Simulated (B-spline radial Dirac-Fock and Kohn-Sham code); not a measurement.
Ionisation of each subshell: Np²⁰⁺

System: neptunium as Np²⁰⁺, configuration [Xe] 4f14 5d5; nuclear rms radius 5.7436 fm (A = 237).

Level of theory: ΔSCF Dirac-Fock with Breit, self-energy and vacuum polarisation, finite nucleus, configuration average; an atomic code on a B-spline grid. Electron correlation is not included. Energies are counted from the vacuum level.

All terms are in eV, carry their sign (relaxation lowers the binding energy) and add up to the binding energy; ⟨r⟩ is the mean radius of the orbital in the initial state.

| subshell | −ε (Koopmans) | relaxation | Gaunt | retardation | self-energy | vacuum polarisation | binding energy | ⟨r⟩ (bohr) |
| --- | --- | --- | --- | --- | --- | --- | --- | --- |
| K | 119980.0 | -95.15 | -552.01 | 53.47 | -356.63 | 90.51 | 119120.2 | 0.013 |
| L1 | 23046.8 | -53.06 | -67.56 | 5.27 | -58.71 | 14.38 | 22887.1 | 0.056 |
| L2 | 22221.0 | -58.91 | -113.73 | 10.78 | -5.43 | 1.75 | 22055.4 | 0.045 |
| L3 | 18177.0 | -52.69 | -71.76 | 17.16 | -5.40 | -0.42 | 18063.9 | 0.055 |
| M1 | 6245.7 | -26.27 | -13.55 | 1.07 | -13.82 | 3.37 | 6196.5 | 0.145 |
| M2 | 5871.1 | -27.85 | -22.75 | 1.78 | -1.64 | 0.45 | 5821.1 | 0.136 |
| M3 | 4926.3 | -24.51 | -13.91 | 3.51 | -1.44 | -0.13 | 4889.8 | 0.154 |
| M4 | 4337.7 | -28.16 | -10.25 | 1.02 | 0.87 | -0.15 | 4301.0 | 0.133 |
| M5 | 4148.6 | -27.06 | -7.24 | 1.11 | 0.39 | -0.14 | 4115.6 | 0.139 |
| N1 | 1960.3 | -8.35 | -3.27 | 0.27 | -3.71 | 0.91 | 1946.2 | 0.314 |
| N2 | 1789.6 | -8.52 | -5.50 | 0.42 | -0.37 | 0.12 | 1775.7 | 0.312 |
| N3 | 1537.5 | -6.96 | -3.09 | 0.87 | -0.33 | -0.04 | 1527.9 | 0.347 |
| N4 | 1264.6 | -7.33 | -1.85 | 0.17 | 0.26 | -0.05 | 1255.8 | 0.343 |
| N5 | 1217.9 | -6.87 | -1.12 | 0.20 | 0.14 | -0.04 | 1210.2 | 0.354 |
| N6 | 859.5 | -7.66 | -0.11 | -0.06 | 0.23 | -0.03 | 851.9 | 0.340 |
| N7 | 847.3 | -7.41 | 0.22 | -0.06 | 0.18 | -0.03 | 840.2 | 0.345 |
| O1 | 754.6 | -1.28 | -0.88 | 0.07 | -1.00 | 0.25 | 751.8 | 0.638 |
| O2 | 681.3 | -1.24 | -1.40 | 0.10 | -0.09 | 0.03 | 678.7 | 0.656 |
| O3 | 614.4 | -0.95 | -0.78 | 0.23 | -0.07 | -0.01 | 612.8 | 0.717 |
| O4,5 | 500.3 | -0.76 | -0.29 | 0.05 | 0.05 | -0.01 | 499.3 | 0.784 |

For the deepest level, K (1s), the Breit terms make up -0.419 % of the binding energy, QED -0.223 % and orbital relaxation -0.080 %.

Going to the tabulated ground configuration of the next ion removes an electron from O4,5 (5d), computed at 499.3 eV. NIST lists 495 ± 4 eV as the ionisation energy of this species (theoretical), -4.32 eV from the computed value. Where a p, d or f shell is open in either ion the computed value averages over both j values and all terms, while the table refers to the lowest levels; that difference holds spin-orbit splitting (largest in heavy or highly charged ions), term energies where several electrons share open shells, and correlation, and it can reach 10 % or more.
